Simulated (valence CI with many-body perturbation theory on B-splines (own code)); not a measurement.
Results of a calculation; reference values are marked as such.
Cm⁹⁰⁺: magnetic and hyperfine properties of the levels

Level of theory: relativistic CI+MBPT: four valence electrons over a frozen Dirac-Fock core [He], a basis of 11 s, 11 p, 9 d, 7 f, 5 g, 2 h, 1 i functions for each j, with the one-electron correlation potential Σ1 (screened to all orders), the two-electron term Σ2, the three-electron term Σ3, Breit, model QED; selected single and double excitations, second order for the rest (own B-spline code, finite nucleus).

No measured spectrum was set against this ion. As an estimate, large intervals hold to a few tenths of a per cent, small ones and those within an open d or f shell to about a per cent. Among the levels kept, up to 270 cm⁻¹ of a level comes from second order outside the variational space, and about a tenth of that is noise between levels of different J, which matters for small intervals.

A/g_I is the dipole constant over the nuclear g factor μ/I (μ in nuclear magnetons, uniformly magnetised nucleus), B/Q the quadrupole constant per barn. Both hold the static response of the core; the bare values leave it out. Large factors of s and p1/2 electrons are usually good to 5 to 10 %; those of open d and f shells near neutrality can be off by tens of per cent, and small factors of p3/2, d and f electrons come from cancelling terms and can be off by a factor of two or in sign, in half-filled shells by more. B is blank for J = 1/2, where it vanishes, and for nearly pure S terms. Energies count from the lowest level. Levels with J = 0 are left out.

Levels are named by their leading jj configuration (3d3/2^4 stands for four electrons in 3d with j = 3/2), which in mixed levels can hold well under half, so a name can repeat and another be missing. Letters in brackets count levels of one name in rising energy.

| Level | E (Ry) | g | A/g_I (MHz) | A/g_I bare | B/Q (MHz/b) | B/Q bare |
| --- | --- | --- | --- | --- | --- | --- |
| (2s^2 2p1/2 2p3/2) J=1 | 362.7 | 1.446 | -5520000 | -5460000 | 2090000 | 2090000 |
| (2s^2 2p1/2 2p3/2) J=2 | 363.8 | 1.099 | 9510000 | 9520000 | 4070000 | 4070000 |
| (2s 2p1/2^2 2p3/2) J=2 | 397.6 | 1.443 | 2.40e+07 | 2.38e+07 | 4100000 | 4100000 |
| (2s 2p1/2^2 2p3/2) J=1 | 407.0 | 1.103 | -2.01e+07 | -1.98e+07 | 2220000 | 2220000 |
| (2s^2 2p3/2^2) J=2 | 730.8 | 1.268 | 2010000 | 2050000 | 106000 | 106000 |
| (2s 2p1/2 2p3/2^2) J=2 [a] | 757.9 | 1.523 | 1.61e+07 | 1.60e+07 | 323000 | 324000 |
| (2s 2p1/2 2p3/2^2) J=3 | 761.2 | 1.261 | 2.17e+07 | 2.16e+07 | -8440 | -8500 |
| (2s 2p1/2 2p3/2^2) J=1 [a] | 771.5 | 1.283 | -2.61e+07 | -2.58e+07 | -812000 | -813000 |
| (2s 2p1/2 2p3/2^2) J=2 [b] | 771.7 | 1.014 | -2300000 | -2160000 | -228000 | -228000 |
| (2s 2p1/2 2p3/2^2) J=1 [b] | 772.3 | 1.244 | 5.97e+07 | 5.92e+07 | 544000 | 544000 |
| (2p1/2^2 2p3/2^2) J=2 | 808.7 | 1.274 | 1890000 | 1980000 | 103000 | 103000 |
| (2s 2p3/2^3) J=2 | 1132.5 | 1.420 | 2.42e+07 | 2.40e+07 | -4230000 | -4240000 |
| (2s 2p3/2^3) J=1 | 1141.9 | 1.119 | -2.03e+07 | -2.00e+07 | -1960000 | -1960000 |
| (2p1/2 2p3/2^3) J=1 | 1174.2 | 1.446 | -5670000 | -5530000 | -2080000 | -2090000 |
| (2p1/2 2p3/2^3) J=2 | 1175.3 | 1.094 | 9490000 | 9520000 | -4270000 | -4280000 |
| (2s^2 2p1/2 3s) J=1 | 1454.8 | 1.269 | 2.93e+07 | 2.91e+07 | -21500 | -21500 |
| (2s^2 2p1/2 3p1/2) J=1 | 1464.4 | 0.600 | 2.11e+07 | 2.10e+07 | -4820 | -4830 |
| (2s 2p1/2^2 3s) J=1 | 1487.4 | 1.952 | 5.83e+07 | 5.78e+07 | 4780 | 4780 |
| (2s 2p1/2^2 3p1/2) J=1 | 1498.2 | 1.284 | 5.01e+07 | 4.97e+07 | -8520 | -8530 |
| (2s^2 2p1/2 3p3/2) J=2 | 1574.1 | 1.123 | 8520000 | 8510000 | 1330000 | 1330000 |
| (2s^2 2p1/2 3p3/2) J=1 | 1574.2 | 1.490 | -7260000 | -7220000 | 671000 | 671000 |
| (2s^2 2p1/2 3d3/2) J=2 | 1580.7 | 0.722 | 8340000 | 8320000 | 261000 | 262000 |
| (2s^2 2p1/2 3d3/2) J=1 | 1582.8 | 0.822 | -7620000 | -7600000 | 125000 | 126000 |
| (2s 2p1/2^2 3p3/2) J=2 | 1605.9 | 1.369 | 8990000 | 8900000 | 789000 | 791000 |
| (2s^2 2p1/2 3d5/2) J=3 | 1607.2 | 1.075 | 5480000 | 5470000 | 248000 | 250000 |
| (2s 2p1/2^2 3p3/2) J=1 | 1607.8 | 1.147 | -2.19e+07 | -2.16e+07 | 675000 | 676000 |
| (2s^2 2p1/2 3d5/2) J=2 | 1608.2 | 1.371 | 8870000 | 8780000 | 748000 | 749000 |
| (2s 2p1/2^2 3d3/2) J=1 | 1613.7 | 0.479 | -2.22e+07 | -2.20e+07 | 123000 | 123000 |
| (2s 2p1/2^2 3d3/2) J=2 | 1614.1 | 1.069 | 2.29e+07 | 2.26e+07 | 240000 | 242000 |
| (2s 2p1/2^2 3d5/2) J=3 | 1639.4 | 1.303 | 1.52e+07 | 1.51e+07 | 243000 | 244000 |
| (2s 2p1/2^2 3d5/2) J=2 | 1641.0 | 1.042 | -1.49e+07 | -1.48e+07 | 195000 | 196000 |

The calculation behind this took 2.9 min (wall time) on one thread of AMD EPYC 7R43 (Zen 3). The host was shared with other jobs, which can slow a run.
